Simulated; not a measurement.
Reactions of `[SiH3][AlH][SnH3]`.

Gas-phase electronic energies from the program, PBE0-D4/def2-TZVP geometries. CCSD(T)/CBS is the MP2 limit (def2-TZVPP, def2-QZVPP) plus CCSD(T) − MP2 in def2-TZVPP, frozen cores. Elements past krypton have def2 core potentials. For Sn outer-core shells are correlated without core-valence functions, which leaves a few kJ/mol of doubt a bond. Each species was taken in one conformer, which may not be the lowest.

**Question.** Order these by ΔE at CCSD(T)/CBS, lowest first. (An estimate is asked.)
A. `[SiH3][AlH][SnH3]` + `O[SiH2]CC[SiH3]` → `O[SiH2][CH2][SnH3]` + `[SiH3][CH2][AlH][SiH3]`
B. `[SiH3][AlH][SnH3]` + `BP(N)[SiH3]` → `B[P]([SiH3])[SnH3]` + `[NH2][AlH][SiH3]`
C. `[SiH3][AlH][SnH3]` + `CCCl` → `[SiH3][AlH][CH2]CCl` + `[SnH4]`
D. `[SiH3][AlH][SnH3]` + `CC1(F)C=C1` → `FC1([SiH3])C=C1` + `[CH3][AlH][SnH3]`

**Answer.** B (-1.49 eV), A (-0.18 eV), D (-0.08 eV), C (+0.62 eV).

Largest T1 diagnostic: 0.016, for `BP(N)[SiH3]`.

Wall-clock times of runs on species here: PBE0-D4/def2-TZVP vibrational analysis (9 runs), 22 s to 3.7 min each. They ran on 2 to 4 threads of various AMD EPYC, Arm Neoverse and Intel Xeon processors, plus one NVIDIA H100 GPU for one of the runs. Shared hosts and GPUs; development build.
